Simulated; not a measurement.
Reactions of `B[SiH2][SiH](C)F`.

Gas-phase electronic energies from the program, PBE0-D4/def2-TZVP geometries. CCSD(T)/CBS is the MP2 limit (def2-TZVPP, def2-QZVPP) plus CCSD(T) − MP2 in def2-TZVPP, frozen cores. This one scheme is used for every species. DFT in def2-TZVPP. Each species was taken in one conformer, which may not be the lowest. Close contacts that the SMILES don't draw, and that count in the energies: Cl···B 2.10 Å in `B[SiH2][SiH2][SiH2]Cl`.

```tsv
reaction	CCSD(T)/CBS(def2) (kJ/mol)
`B[SiH2][SiH](C)F` + `[SiH3]N[SiH](Cl)Cl` → `C[SiH](F)N[SiH](Cl)Cl` + `B[SiH2][SiH3]`	-36
`B[SiH2][SiH](C)F` + `CS[SiH3]` → `B[SiH2]CS[SiH3]` + `C[SiH2]F`	10
`B[SiH2][SiH](C)F` + CH₃OH → `B[SiH2]OC` + `C[SiH2]F`	-84
`B[SiH2][SiH](C)F` + `C[S][AlH][F]` → `C[SiH](F)[SiH2]F` + `[BH2][AlH][S]C`	?
`B[SiH2][SiH](C)F` + `N[SiH2]F` → `B[SiH2][SiH](N)F` + `C[SiH2]F`	?
`B[SiH2][SiH](C)F` + `C[SiH](N)CN` → `C[SiH](F)CN` + `B[SiH2][SiH](C)N`	-3
`B[SiH2][SiH](C)F` + `O[SiH2][SiH2][SiH2]Cl` → `C[SiH](F)[SiH2]O` + `B[SiH2][SiH2][SiH2]Cl`	-16
`B[SiH2][SiH](C)F` + `CCF` → `B[SiH2]C` + `C[SiH](F)CF`	?
`B[SiH2][SiH](C)F` + `BO` → `BO[SiH2]B` + `C[SiH2]F`	-77
```

Problem. Fill in the missing values. (An estimate is asked.)

Solution. Computed: `B[SiH2][SiH](C)F` + `C[S][AlH][F]` → `C[SiH](F)[SiH2]F` + `[BH2][AlH][S]C`: +87.3 kJ/mol; `B[SiH2][SiH](C)F` + `N[SiH2]F` → `B[SiH2][SiH](N)F` + `C[SiH2]F`: +2.1 kJ/mol; `B[SiH2][SiH](C)F` + `CCF` → `B[SiH2]C` + `C[SiH](F)CF`: -4.5 kJ/mol.

Largest T1 diagnostic: 0.014, for `B[SiH2][SiH3]`.

Wall times of runs on species here (5 to 15 atoms): PBE0-D4/def2-TZVPP single point (25 runs), 0.65 to 9.1 s each on 2 to 4 threads, plus one NVIDIA H100 GPU for one of the runs; CCSD(T)/def2-TZVPP single point (25 runs), 1.7 s to 16 min each on 2 to 4 threads, plus one NVIDIA H100 GPU for 3 of the runs. They ran on various AMD EPYC, Arm Neoverse and Intel Xeon processors (where recorded). Some hosts and some GPUs were shared, and the program was a development build.
